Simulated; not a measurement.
Reaction (formal loss of a carbene): `C[O][In]([OH])[F]` → `[CH2]` (triplet) + `[OH][In]([OH])[F]`

Isolated molecules relaxed with PBE0-D4/def2-TZVP; ΔE leaves out vibrations. CCSD(T)/CBS is the MP2 limit (def2-TZVPP, def2-QZVPP) plus CCSD(T) − MP2 in def2-TZVPP, frozen cores. This one scheme is used for every species. Functionals use def2-TZVPP. Triplets are unrestricted, without spin–orbit coupling. Elements past krypton have def2 core potentials. For In outer-core shells are correlated without core-valence functions, which leaves a few kJ/mol of doubt a bond. One conformer a species, not always the lowest.

```tsv
level	ΔE (kJ/mol)
B97M-V	374.2
r2SCAN0-D4	344.8
ωB97X-V	385.3
MP2/def2-QZVPP	373.5
```

(1) What does CCSD(T)/CBS give? (An estimate is asked.)

Largest T1 diagnostic among the species: 0.017.

Results:

(1) Computed: +370.3 kJ/mol. The listed levels differ from it by 3.9, -25.5, 15.0, 3.2 kJ/mol.

Leaving LDA and LC-ωPBE aside and taking each functional with its dispersion term where it has one, the values spread over 40.5 kJ/mol, from r2SCAN0-D4 to ωB97X-V. LDA lies +68.2 kJ/mol from PBE without D4. The D4 term adds +7.9 kJ/mol with B3LYP and +4.3 kJ/mol with PBE0; it sums over pairs of atoms, weighted by their polarisabilities, and B3LYP, whose exchange is more repulsive, gets the larger term.

CCSD(T)/CBS has its own doubt, a few kJ/mol and more with outer-core shells, so smaller differences from it don't rank the levels.

B3LYP here is the variant with VWN-RPA as its local correlation; programs differ in this.

Wall times of runs on species here (3 to 9 atoms): LC-wPBE/def2-TZVPP single point (2 runs), 0.55 to 2.5 s each; B97M-V/def2-TZVPP single point (3 runs), 1.1 to 9.5 s each; MP2/def2-QZVPP single point (2 runs), 10 to 18 s each; PBE0-D4/def2-TZVP vibrational analysis (3 runs), 1.9 s to 2.3 min each. They ran on 2 to 4 threads of AMD EPYC 7R13 or Arm Neoverse V1 (where recorded). Some hosts were shared, and the program was a development build.
